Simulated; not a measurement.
Reactions of `[CH3][Cd][O]C(C)(C)C`.

Computed with an electronic-structure code on PBE0-D4/def2-TZVP structures; ΔE is electronic, products minus reactants. CBS: MP2 limit from def2 TZ/QZ plus the TZ coupled-cluster correction, frozen cores. This one scheme is used for every species, atoms too. DFT in def2-TZVPP. Open shells (•) are unrestricted, without spin–orbit coupling. Spin–orbit coupling would lower the free atoms: a little for C, O. def2 core potentials past Kr. Bonds to Br, Cd, Cu, In are less sure, by a few kJ/mol each and by 10 to 20 or more in all where they break to atoms, as the def2 sets lack core-valence functions. Scalar relativity is left out up to krypton. Each species was taken in one conformer, which may not be the lowest.

| reaction | PBE0-D4 (eV) |
| --- | --- |
| `[CH3][Cd][O]C(C)(C)C` + `CC(C)(C)O[Si]O` → `CC(C)(C)O[Si]OC(C)(C)C` + `[CH3][Cd][OH]` | 0.01 |
| `[CH3][Cd][O]C(C)(C)C` + H₂O → `[CH3][Cd][OH]` + `CC(C)(C)O` | 0.01 |
| `[CH3][Cd][O]C(C)(C)C` + `CC(C)[Si]Cl` → `[CH3][Cd][CH](C)C` + `CC(C)(C)O[Si]Cl` | -1.06 |
| `[CH3][Cd][O]C(C)(C)C` + `[F][In]([Cl])[Cl]` → `[CH3][Cd][Cl]` + `CC(C)(C)[O][In]([F])[Cl]` | -0.40 |
| `[CH3][Cd][O]C(C)(C)C` + H–F → `[CH3][Cd][F]` + `CC(C)(C)O` | -0.43 |
| `[CH3][Cd][O]C(C)(C)C` + HBr → `[CH3][Cd][Br]` + `CC(C)(C)O` | -1.52 |
| `[CH3][Cd][O]C(C)(C)C` + `[Cu][Br]` → `[CH3][Cd][Br]` + `CC(C)(C)[O][Cu]` | 0.14 |
| `[CH3][Cd][O]C(C)(C)C` + `CC` → `C[CH2][Cd][CH3]` + `CC(C)(C)O` | 0.54 |
| `[CH3][Cd][O]C(C)(C)C` → 5 C• + Cd (atom) + 12 H• + O• | 73.52 |
| `[CH3][Cd][O]C(C)(C)C` + `CC(C)N` → `[CH3][Cd][NH2]` + `CC(C)OC(C)(C)C` | 0.32 |

Question: Give the CCSD(T)/CBS values in the same order. (Estimate.)

Answer: The calculation gave: 0.02, 0.03, -1.05, -0.49, -0.37, -1.47, 0.18, 0.59, 73.23, 0.32 eV.

Largest T1 diagnostic: 0.029, for `CC(C)(C)[O][Cu]`, so its coupled-cluster energy is less sure.

Wall-clock times of runs on species here (2 to 29 atoms): PBE0-D4/def2-TZVPP single point (23 runs), 0.15 to 13 s each on 2 to 4 threads, plus one NVIDIA H100 GPU for 8 of the runs; CCSD(T)/def2-TZVPP single point (21 runs), 0.25 s to 17 min each on 2 to 4 threads, plus one NVIDIA H100 GPU for 7 of the runs. They ran on various AMD EPYC and Arm Neoverse processors (where recorded). Some hosts and some GPUs were shared, so the times are rough. The program was a development build.
